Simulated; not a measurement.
Reaction (ligand exchange at the Al–C bond): `[AlH2][CH]1N[SiH2]1` + H–F → `[F][AlH2]` + `C1N[SiH2]1`

Isolated molecules relaxed with PBE0-D4/def2-TZVP; ΔE leaves out vibrations. CCSD(T)/CBS adds triple-zeta CCSD(T) − MP2 to the extrapolated MP2 energy (def2 sets, frozen cores). This one scheme is used for every species. DFT in def2-TZVPP. HSE06 is defined as in plane-wave codes.

CCSD(T)/CBS gives -175.4 kJ/mol.

**Question.** Another level gave -173.4 kJ/mol. Which?
A. PBE-D4/def2-TZVPP
B. CCSD/def2-TZVPP
C. B2PLYP/def2-TZVPP
D. HSE06/def2-TZVPP

**Answer.** D. HSE06 -173.4, B2PLYP -187.4, CCSD/def2-TZVPP -181.6, PBE-D4 -166.4 kJ/mol.

Largest T1 diagnostic among the species: 0.013.

Leaving LDA and LC-ωPBE aside and taking each functional with its dispersion term where it has one, the values, not all of them listed here, spread over 26.2 kJ/mol, from CAM-B3LYP-D4 to revPBE-D4. LDA lies +6.4 kJ/mol from PBE without D4. The D4 term adds +9.1 kJ/mol with B3LYP and +5.0 kJ/mol with PBE0; it sums over pairs of atoms, weighted by their polarisabilities, and B3LYP, whose exchange is more repulsive, gets the larger term. From BLYP to BHLYP (50 % exact exchange), in def2-TZVPP and without D4, ΔE moves by −5.8 kJ/mol.

B3LYP here is the variant with VWN-RPA as its local correlation; programs differ in this.

CCSD(T)/CBS has its own doubt, a few kJ/mol and more with outer-core shells, so smaller differences from it don't rank the levels.

Wall-clock times of runs on species here (2 to 10 atoms): revPBE-D4/def2-TZVPP single point (4 runs), 0.15 to 2.8 s each; CAM-B3LYP-D4/def2-TZVPP single point (4 runs), 0.2 to 4.3 s each; LC-wPBE/def2-TZVPP single point (3 runs), 0.4 to 3.3 s each; PBE0-D4/def2-TZVP vibrational analysis (4 runs), 1.2 s to 2.9 min each. They ran on 2 to 4 threads of Arm Neoverse V1 or Arm Neoverse V2 (where recorded). Some hosts were shared with other jobs. The program was a development build.
